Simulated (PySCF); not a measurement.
This PySCF input asks for the NMR shieldings of SMILES [F][GeH2]/[C](F)=C/[O][GeH3], C₂H₆F₂Ge₂O; the geometry comes from GFN2-xTB.

```python
import basis_set_exchange as bse
import numpy as np
from pyscf import gto, dft
from pyscf.prop import nmr

atoms = """
F     3.164981   -0.422096    1.047302
Ge    2.520059    0.191764   -0.451666
C     0.609611    0.048477   -0.178407
F    -0.178001    0.546308   -1.204001
C    -0.031630   -0.454952    0.876129
O    -1.342769   -0.529456    1.046592
Ge   -2.629331    0.066217   -0.060892
H     3.113914   -0.721423   -1.486636
H     3.054493    1.593970   -0.524290
H     0.558169   -0.851779    1.696105
H    -2.490073    1.547672   -0.218429
H    -3.788962   -0.328814    0.793214
H    -2.564849   -0.685403   -1.352748
"""
names = dict.fromkeys(["F", "Ge", "C", "O", "H"], "pcSseg-1")
basis = {el: gto.basis.parse(bse.get_basis(n, elements=[el], fmt="nwchem")) for el, n in names.items()}
mol = gto.M(atom=atoms, basis=basis, charge=0, verbose=0)
mf = dft.RKS(mol, xc="PBE0")
mf.grids.level = 2
mf.grids.alignment = dft.numint.BLKSIZE   # the property module wants whole blocks of grid points
mf.conv_tol = 1e-9
mf.kernel()

calc = nmr.RKS(mf)   # GIAO
C = mf.mo_coeff
Co = C[:, mf.mo_occ > 0]
resp = mf.gen_response(singlet=True, hermi=2)
def vind(x):   # induced exchange potential for any number of trial vectors
    d = np.einsum("pi,xij,qj->xpq", C, 2 * x.reshape(-1, C.shape[1], Co.shape[1]), Co, optimize=True)
    return np.einsum("xpq,pi,qj->xij", resp(d - d.transpose(0, 2, 1)), C, Co, optimize=True).ravel()
mo1, _ = nmr.rhf.solve_mo1(calc, with_cphf=vind)
sigma = calc.kernel(mo1)
for i, s in enumerate(sigma):   # ppm
    w = np.linalg.eigvalsh((s + s.T) / 2)
    print("%2d %-2s iso %8.1f  s11 %8.1f  s22 %8.1f  s33 %8.1f" % (i, mol.atom_pure_symbol(i), w.mean(), *w))
```

Q: Give the expected output.

A: 
```
 0 F  iso    442.9  s11    402.6  s22    439.0  s33    487.0
 1 Ge iso   1341.6  s11   1217.9  s22   1325.0  s33   1482.0
 2 C  iso     37.5  s11    -26.7  s22     65.3  s33     74.0
 3 F  iso    372.9  s11    317.3  s22    336.2  s33    465.2
 4 C  iso     35.4  s11    -67.1  s22     61.9  s33    111.5
 5 O  iso    236.9  s11    100.0  s22    225.9  s33    384.7
 6 Ge iso   1383.4  s11   1265.8  s22   1294.8  s33   1589.7
 7 H  iso     26.0  s11     19.9  s22     20.9  s33     37.1
 8 H  iso     26.0  s11     20.0  s22     20.9  s33     37.1
 9 H  iso     25.0  s11     20.7  s22     24.8  s33     29.5
10 H  iso     26.3  s11     19.8  s22     23.0  s33     36.2
11 H  iso     26.8  s11     19.5  s22     22.6  s33     38.3
12 H  iso     26.3  s11     19.7  s22     23.0  s33     36.2
```

These numbers come from an equivalent density-fitted implementation of the same equations, which agrees with the script to about 0.01 ppm for H and up to a few tenths of a ppm for heavy atoms, so last digits may differ.

Relativistic effects, spin–orbit coupling among them, are left out; they matter for Ge and for the light atoms bonded to it.

Size and cost of the density-fitted run: 197 basis functions, 37 s wall time on 1 thread of an Arm Neoverse V2, shared host; peak memory 0.83 GiB.
